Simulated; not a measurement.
The numbers below are computed, except where a source is named.
Cn, configuration [Hg] 5f14 6p4 6d10 7s2 7d2 (a chosen configuration; the ground configuration is not known). Code: a radial shooting solver on a logarithmic mesh with Libxc functionals. Model: Dirac Kohn-Sham, OLYP, spin-unpolarised, spherical densities, point nucleus; open shells fill j = l - 1/2 first.

Normalised radial functions P(r) = r R(r) (large component), r in bohr:

r,5f5/2,7d3/2
0.002518,0.0000,0.0001
0.004202,0.0000,0.0003
0.007068,0.0002,0.0010
0.01189,0.0013,0.0030
0.02,0.0073,0.0088
0.03337,0.0359,0.0211
0.05612,0.1495,0.0352
0.0944,0.4497,0.0201
0.1575,0.7648,-0.0371
0.2649,0.2793,-0.0202
0.4457,-1.0177,0.0698
0.7496,-1.2089,-0.0323
1.251,-0.4342,-0.1209
2.104,-0.0476,0.0427
3.539,-0.0010,0.2793
5.905,0.0000,0.4137
9.932,0.0000,0.2383
16.71,0.0000,0.0580

5f5/2: eigenvalue -95.033 eV, 1 radial node at r = 0.298 bohr, <r> = 0.699 bohr, 90 % of the charge inside 1.05 bohr. 7d3/2: eigenvalue -1.015 eV, 4 radial nodes at r = 0.115, 0.293, 0.679, 1.92 bohr, <r> = 7.06 bohr, 90 % of the charge inside 10.7 bohr.

Time and hardware: the run behind this took 0.28 s (wall time) on one thread (processor not recorded).
